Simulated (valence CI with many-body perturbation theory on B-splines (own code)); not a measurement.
Level structure of Mt45+

Calculated by configuration interaction combined with many-body perturbation theory (CI+MBPT): four valence electrons over a frozen Dirac-Fock core [Kr] 4d10 4f14, radial functions for each j: 11 s, 11 p, 9 d, 7 f, 5 g, 2 h, 1 i, with the one-electron correlation potential Σ1 (screened to all orders), the two-electron term Σ2, the three-electron term Σ3, Breit, model QED; selected single and double excitations, second order for the rest (own B-spline code, finite nucleus).

The last digits are not significant, and no measured levels were compared; by estimate large intervals hold to a few tenths of a per cent, small ones and those within an open d or f shell to about a per cent. The list stops below the first excitations out of the core. The start configuration was taken from a lighter ion of the sequence.

Levels 1 to 5 of 5, with energies above the lowest level, (5s^2 5p1/2^2) J=0. "Leading %" is the weight of the configuration and term that name the level; weights of strongly mixed levels are sums over their largest components and can fall short. In the jj column 3d3/2^4 stands for four electrons in 3d with j = 3/2. Lifetimes count E1, E2, E3, M1 and M2 decay at the calculated energies, and are blank where another channel may lead or the interval is too uncertain; long ones can be off by a factor of two.

```csv
No.,Configuration,Term,J,E (cm⁻¹),Leading %,Second component,Lifetime,g,Leading jj
1,5s²5p²,³P,0,0,68,32 % 5s²5p² ¹S,,,5s^2 5p1/2^2 (100 %)
2,5s²5p²,³P,1,1779200,100,,16.8 ns,1.497,5s^2 5p1/2 5p3/2 (100 %)
3,5s²5p²,¹D,2,1806300,65,34 % 5s²5p² ³P,52.4 ns,1.167,5s^2 5p1/2 5p3/2 (100 %)
4,5s5p³,³P°,2,2627700,48,25 % 5s5p³ ⁵S°,22.1 ps,1.518,5s 5p1/2^2 5p3/2 (99 %)
5,5s5p³,³D°,1,2719100,31,30 % 5s5p³ ¹P°,456 fs,1.127,5s 5p1/2^2 5p3/2 (97 %)
```

The ionisation energy to 5s²5p ²P°1/2 of the next ion comes out as 2046.5 eV. All 5 levels together are meant to be complete up to 2836700 cm⁻¹.

Run time: the run behind this took 1.7 min of wall time on one thread of Arm Neoverse V2. The host was shared, so the time is rough.
